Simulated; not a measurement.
Species: Ga23N23H52 rod of 10 cages, charge 0, multiplicity 1, gas phase. Level: PBE-D3(BJ)/def2-SVP.  1 Ha = 27.2114 eV.

```csv
state (all at the geometry of the parent),total energy (Ha)
"parent, N electrons",-45548.95173
N − 1 electrons,-45548.73384
N + 1 electrons,-45549.01185
```

The Kohn–Sham HOMO–LUMO gap of the parent is 0.97 eV, and the atom farthest from the centroid lies 10.7 Å from it.

Question: Work out the vertical ionisation energy, the vertical electron affinity and the fundamental gap. Read what the fundamental gap exceeds the Kohn–Sham gap by as a charging energy e²/C, and give C and the radius of a conducting sphere of that capacitance.

Answer: IE = E(N − 1) − E(N) = 0.21789 Ha = 5.93 eV. EA = E(N) − E(N + 1) = 0.06012 Ha = 1.64 eV. Both are measured against an electron at rest far away. Fundamental gap IE − EA = 4.29 eV. The basis has no diffuse functions, which puts the anion too high, so the affinity is too small and the gap too large. Charging energy U = 4.29 − 0.97 = 3.32 eV. C = e²/U = 0.1602 aF·eV / 3.32 eV = 0.048 aF. A sphere has C = 4πε₀R, so R = 14.40 eV·Å / U = 4.3 Å, against 10.7 Å to the farthest nucleus. The reading is a model: it holds as far as a semilocal functional adds the electron as a classical charge, and a dielectric around the species lowers U.
